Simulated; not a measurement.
Results of a calculation; reference values are marked as such.
Task: These are the eigenvalues of the occupied orbitals of an atom or ion with whole-number occupations (hartree). Level of theory: scalar-relativistic Kohn-Sham, r2SCAN, spin-polarised, spherical densities, finite nucleus; meta-GGA in the generalised Kohn-Sham scheme; Fermi nuclear charge, rms radius of each element as measured or else 0.836 A^(1/3) + 0.57 fm (a radial shooting solver on a logarithmic mesh with Libxc functionals).

orbital  eigenvalue
1s        -4655.384
2s        -915.9374
2p        -759.9073
3s        -263.7598
3p        -220.5700
3d        -184.9008
4s        -96.92409
4p        -82.59018
4d        -68.78773
4f        -54.57984

Which element is it, and in what charge state? The configuration may be excited. Open shells, if any, are filled with parallel spins first.

Result: Z = 95, americium, charge +35: Am35+ in [Kr] 4d10 4f14. The list shows which subshells hold electrons but not how many an open one holds; the 1s level, -4655.4 hartree, gives Z - s = 96.5 by -(Z - s)^2/2, which with screening and relativity narrows Z to a few neighbours, and the depths of the outer levels then fix element, charge and occupations together.

The calculation behind this needed 0.2 s of wall time on one thread (processor not recorded).
